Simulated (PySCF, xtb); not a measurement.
B(Cl)2(Et) (C2H5BCl2), SMILES CCB(Cl)Cl. Other conformers were not sampled.

Harmonic wavenumbers (cm⁻¹) from xtb 6.7.1 with GFN2-xTB at its own minimum, in rising order: 39, 156, 199, 244, 351, 353, 513, 731, 763, 950, 984, 1058, 1092, 1222, 1300, 1417, 1453, 1501, 1503, 2940, 2967, 3041, 3046, 3051.

Question: What does PySCF with B3LYP-D3(BJ)/def2-SVP give at its own minimum? (The exact figures need the calculation; the answer reports its results.)

Answer: 32, 178, 212, 265, 376, 386, 541, 708, 918, 965, 980, 1068, 1095, 1247, 1335, 1397, 1410, 1474, 1476, 3008, 3036, 3037, 3116, 3118. Paired by order, the mean absolute difference is 34 cm⁻¹ and the zero-point energies are 44.1 and 44.9 kcal/mol.
